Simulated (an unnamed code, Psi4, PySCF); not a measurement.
Molecule: CH$_{4}$BO$_{3}$, net charge 0, doublet state. SMILES: [CH2]OB(O)O
Geometry: optimised at B3LYP-D3(BJ)/def2-TZVP (unnamed code).

Wanted: size of the dipole moment, in D. Terms: UHF or UKS for open shells; no dispersion term unless named; no spin-orbit coupling; 6-311+G** with 5d; non-relativistic; six Cartesian d functions in 6-31G* and its kin unless marked 5d. First-principles rows: single points at B3LYP-D3(BJ) geometries (unnamed code).

```tsv
level	program	size of the dipole moment (D)
SVWN5/6-31G*	unnamed code	3.37
BLYP/6-31G*	unnamed code	3.20
B3LYP/STO-3G	unnamed code	3.02
B3LYP/3-21G	unnamed code	3.79
B3LYP/6-31G*	unnamed code	3.26
B3LYP/6-31+G*	unnamed code	3.32
B3LYP/6-311+G**	unnamed code	3.23
wB97X-D/6-311+G**	Psi4	3.27
B3PW91/6-31G* (5d)	PySCF	3.28
```

No value to compare with is used here. The 9 habitual levels span 3.02 (B3LYP/STO-3G) to 3.79 D (B3LYP/3-21G).

The levels are drawn from those run, B3LYP/6-31G* more often than the rest, none by its result; left out are runs that failed, that the program found above a lower state of the same kind, or whose <S^2> lies over 0.5 above the pure value.
